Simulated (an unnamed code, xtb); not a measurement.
Ranking isomers of C5H6N2S

8 gas-phase structures of C5H6N2S, from a drawn sample of its isomers (lower ones may exist). Each was relaxed with GFN2-xTB; where two conformers were screened, the lower at r2SCAN-D4/def2-SVP//GFN2-xTB is listed:

A. `C=CSc1cc[nH]n1`, a singlet
B. `C=Cc1sncc1N`, a singlet
C. `Nc1cncc(S)c1`, a singlet
D. `[H]/N=C\c1ccc(N)s1`, a singlet
E. `c1nc(C2CC2)ns1`, a singlet
F. `c1nnsc1C1CC1`, a singlet
G. `C=NCc1ccns1`, a singlet
H. `[H]/N=C/c1ccc(N)s1`, a singlet

Question: Which do you expect lowest at r2SCAN-D4/def2-SVP//GFN2-xTB, and how would the others follow?

Answer: Calculated order at r2SCAN-D4/def2-SVP//GFN2-xTB: C (0.0), H (15.9), D (16.7), E (22.3), B (23.1), A (32.2), G (34.4), F (46.6) kcal/mol. Less than 1 kcal/mol parts H and D; E and B, so the order within those pairs means little.

Energies above the lowest of each column, in kcal/mol; the last columns are at r2SCAN-D4/def2-SVP geometries and were run for some of them only (a dash: not run or not comparable):

| structure | GFN2-xTB | HF/STO-3G | r2SCAN-D4/def2-SVP//GFN2-xTB | r2SCAN-D4/def2-SVP | CCSD(T)/def2-SVP + ΔMP2/def2-TZVPP |
| --- | --- | --- | --- | --- | --- |
| C | 0.0 | 0.0 | 0.0 | 0.0 | 0.0 |
| H | 24.0 | 23.8 | 15.9 | 15.5 | 11.7 |
| D | 22.8 | 22.6 | 16.7 | – | – |
| E | 4.4 | 5.2 | 22.3 | – | – |
| B | 19.7 | 26.5 | 23.1 | – | – |
| A | 27.0 | 22.1 | 32.2 | – | – |
| G | 23.7 | 22.7 | 34.4 | – | – |
| F | 24.1 | 22.7 | 46.6 | – | – |

Every level run on C puts it lowest or level with the lowest. Some further structures that were screened fall inside this span and aren't listed. Flexible structures stand in one conformer each, not always the lowest. Frequencies (GFN2-xTB) were run for C, H alone. The ΔMP2 step shifts differences by up to 3.5 kcal/mol, which makes them less sure. ΔMP2 is the change of the MP2 energy from the smaller to the larger basis.

Over these structures GFN2-xTB departs from r2SCAN-D4/def2-SVP//GFN2-xTB by 8.5 kcal/mol on average once a common shift is removed. The r2SCAN-D4/def2-SVP//GFN2-xTB energy: about 2 s on a shared host (unnamed code, xtb 6.7.1).

Hardware for the timed runs behind this: 4 threads of Arm Neoverse V1. The machines were shared with other jobs. The unnamed code was a development build.
